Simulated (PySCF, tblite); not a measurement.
Isomers of C6H5N2O (doublet state), one GFN2-xTB conformer each. Single-point energies are computed at B3LYP/pcH-1 (PySCF, gas phase, no added dispersion term), electronic only. GFN2-xTB treats the open shell by occupation alone, and not every SCF solution was tested for stability.

```csv
SMILES,GFN2-xTB relative energy (kJ/mol)
C=N[C@@H]1C=[C][C@@H](C#N)O1,224.7
[H]/N=C\C1=COC[C]1C#N,5.6
N#Cc1cocc1C[NH],63.8
[H]/N=C\[C]1COC=C1C#N,0.0
[H]/N=[C]\C/C(C=O)=C/C#N,160.8
C=N[C@@H]1[C]=C[C@@H](C#N)O1,228.7
```

Conformers: `[CH2:1]=[N:2][C@@H:3]1[CH:4]=[C:5][C@@H:6]([C:7]#[N:8])[O:9]1` (doublet state) with C1–N2–C3–C4 112°; `[H]/[N:9]=[CH:8]\[C:7]1=[CH:6][O:5][CH2:4][C:3]1[C:2]#[N:1]` (doublet state) with C6–C7–C8–N9 0°; `[N:1]#[C:2][c:3]1[cH:4][o:5][cH:6][c:7]1[CH2:8][NH:9]` (doublet state) with C6–C7–C8–N9 -2°, C7–C8–N9–H 179°; `[H]/[N:9]=[CH:8]\[C:7]1[C:3]([C:2]#[N:1])=[CH:4][O:5][CH2:6]1` (doublet state) with C6–C7–C8–N9 0°; `[H]/[N:9]=[C:8]\[CH2:7]/[C:4](=[CH:3]/[C:2]#[N:1])[CH:5]=[O:6]` (doublet state) with C3–C4–C5–O6 166°, C3–C4–C7–C8 -118°, C4–C7–C8–N9 -42°; `[CH2:1]=[N:2][C@@H:3]1[C:4]=[CH:5][C@@H:6]([C:7]#[N:8])[O:9]1` (doublet state) with C1–N2–C3–C4 117°.

Task: What does B3LYP/pcH-1 give for the same structures?

Result: 
```json
{"SMILES": "[H]/N=C\\[C]1COC=C1C#N", "B3LYP/pcH-1 E (Eh)": "-416.30572", "B3LYP/pcH-1 (kJ/mol)": "0.0", "GFN2-xTB (kJ/mol)": "0.0", "point group": "Cs"}
{"SMILES": "[H]/N=C\\C1=COC[C]1C#N", "B3LYP/pcH-1 E (Eh)": "-416.30246", "B3LYP/pcH-1 (kJ/mol)": "8.6", "GFN2-xTB (kJ/mol)": "5.6", "point group": "Cs"}
{"SMILES": "N#Cc1cocc1C[NH]", "B3LYP/pcH-1 E (Eh)": "-416.28540", "B3LYP/pcH-1 (kJ/mol)": "53.3", "GFN2-xTB (kJ/mol)": "63.8", "point group": "–"}
{"SMILES": "[H]/N=[C]\\C/C(C=O)=C/C#N", "B3LYP/pcH-1 E (Eh)": "-416.26446", "B3LYP/pcH-1 (kJ/mol)": "108.3", "GFN2-xTB (kJ/mol)": "160.8", "point group": "C1"}
{"SMILES": "C=N[C@@H]1C=[C][C@@H](C#N)O1", "B3LYP/pcH-1 E (Eh)": "-416.21859", "B3LYP/pcH-1 (kJ/mol)": "228.8", "GFN2-xTB (kJ/mol)": "224.7", "point group": "C1"}
{"SMILES": "C=N[C@@H]1[C]=C[C@@H](C#N)O1", "B3LYP/pcH-1 E (Eh)": "-416.21824", "B3LYP/pcH-1 (kJ/mol)": "229.7", "GFN2-xTB (kJ/mol)": "228.7", "point group": "C1"}
```

Both levels put the same isomer lowest; measured from each level's own lowest isomer, the values differ by up to 52.5 kJ/mol ([H]/N=[C]\C/C(C=O)=C/C#N: 160.8 against 108.3). As drawn, the lowest has an N–H bond, which the highest lacks. Neighbours under 21 kJ/mol apart ([H]/N=C\[C]1COC=C1C#N and [H]/N=C\C1=COC[C]1C#N; C=N[C@@H]1C=[C][C@@H](C#N)O1 and C=N[C@@H]1[C]=C[C@@H](C#N)O1) can change places with a better method, another conformer or zero-point energy.

Task: What happens when harmonic zero-point energies from GFN2-xTB frequencies are added?

Result: 
```csv
SMILES,ZPE (kJ/mol),electronic (kJ/mol),with ZPE (kJ/mol)
[H]/N=C\[C]1COC=C1C#N,255.5,0.0,0.0
[H]/N=C\C1=COC[C]1C#N,255.4,8.6,8.4
N#Cc1cocc1C[NH],251.7,53.3,49.5
[H]/N=[C]\C/C(C=O)=C/C#N,244.2,108.3,97.0
C=N[C@@H]1C=[C][C@@H](C#N)O1,250.1,228.8,223.4
C=N[C@@H]1[C]=C[C@@H](C#N)O1,250.5,229.7,224.7
```

The zero-point energies span 11.3 kJ/mol. The order is unchanged.

Task: As an exercise, what shares would exp(−E/RT) give at 500 K from these electronic energies alone (no entropy, no degeneracies)?

Result: RT = 4.157 kJ/mol: [H]/N=C\[C]1COC=C1C#N 88.7 %, [H]/N=C\C1=COC[C]1C#N 11.3 %, N#Cc1cocc1C[NH] under 0.1 %, [H]/N=[C]\C/C(C=O)=C/C#N under 0.1 %, C=N[C@@H]1C=[C][C@@H](C#N)O1 under 0.1 %, C=N[C@@H]1[C]=C[C@@H](C#N)O1 under 0.1 %.

Wall times with 14 atoms in the input: PySCF (6 runs), 64 s to 2.7 min each. They ran on one thread of various AMD EPYC and Arm Neoverse processors. The times give a sense of scale. The hosts were shared, so the times are rough.
